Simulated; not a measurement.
All-electron atom: Po in [Hg] 6p3 6d1 (not the ground configuration). Method: scalar-relativistic Kohn-Sham, SCAN, spin-polarised, spherical densities, finite nucleus; open shells are filled with parallel spins first (spin-orbit coupling, left out, can overturn this in heavy ions); meta-GGA in the generalised Kohn-Sham scheme; Fermi nuclear charge, rms radius 5.5628 fm; computed with a radial shooting solver on a logarithmic mesh with Libxc functionals.

X-ray form factor f0, the Fourier transform of the density (f0(0) = 84):

sin(theta)/lambda (1/angstrom),f0 (electrons)
0.05,82.183
0.1,78.961
0.15,75.041
0.2,70.912
0.25,66.905
0.3,63.126
0.4,56.276
0.5,50.347
0.6,45.305
0.8,37.379
1,31.294
1.25,25.271
1.5,20.781
2,15.629

The run behind this took 0.52 s of wall time on one thread (processor not recorded).
